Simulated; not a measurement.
`[F][Hf]([F])([F])[Cl]` and `[CH3][Hf]([F])([F])[F]` differ in one atom or group.

PBE0-D4/def2-TZVP geometries, multiplicity 1.

Elements past krypton have def2 core potentials.

| property | `[F][Hf]([F])([F])[Cl]` |
| --- | --- |
| HOMO energy (PBE0/def2-TZVPP) / eV | -10.03 |
| size of the dipole moment (PBE/def2-TZVPP) / D | 0.06 |
| HOMO–LUMO gap (PBE/def2-TZVPP) / eV | 6.59 |
| LUMO energy (ωB97M-V/def2-TZVPP) / eV | 0.43 |
| ideal-gas entropy at 298 K and 1 bar (rigid rotor, harmonic PBE0-D4/def2-TZVP) / J/(mol·K) | 352 |
| size of the dipole moment (ωB97M-V/def2-TZVPP) / D | 0.06 |

Q: What does the change do to each property? (An estimate is asked.)

A: The calculation gave: 
| property | `[CH3][Hf]([F])([F])[F]` | shift |
| --- | --- | --- |
| HOMO energy (PBE0/def2-TZVPP) / eV | -8.51 | 1.52 |
| size of the dipole moment (PBE/def2-TZVPP) / D | 0.99 | 0.93 |
| HOMO–LUMO gap (PBE/def2-TZVPP) / eV | 5.60 | -0.99 |
| LUMO energy (ωB97M-V/def2-TZVPP) / eV | 0.60 | 0.17 |
| ideal-gas entropy at 298 K and 1 bar (rigid rotor, harmonic PBE0-D4/def2-TZVP) / J/(mol·K) | 367 | 15 |
| size of the dipole moment (ωB97M-V/def2-TZVPP) / D | 0.87 | 0.81 |

With PBE0 the HOMO rises by 1.52 eV and the LUMO rises by 0.48 eV, so the gap narrows by about 1.04 eV. PBE moves the HOMO by 1.40 eV and ωB97M-V by 1.54 eV. The zero-point energy changes by 87.0 kJ/mol with +9 modes. Dipoles are sizes alone; their direction can turn.

Positive LUMOs are unbound, so they and the gaps depend on the basis.

Wall times of runs on species here (5 to 8 atoms): PBE0-D4/def2-TZVPP single point (2 runs), 1.6 to 1.9 s each; B97M-V/def2-TZVPP single point (2 runs), 4.6 to 7 s each; wB97M-V/def2-TZVPP single point (2 runs), 6.5 to 8.5 s each; PBE0-D4/def2-TZVP relaxation (2 runs), 8.5 to 16 s each; PBE0-D4/def2-TZVP vibrational analysis (2 runs), 42 to 71 s each. They ran on 4 threads of Arm Neoverse V2. The hosts were shared, and the program was a development build.
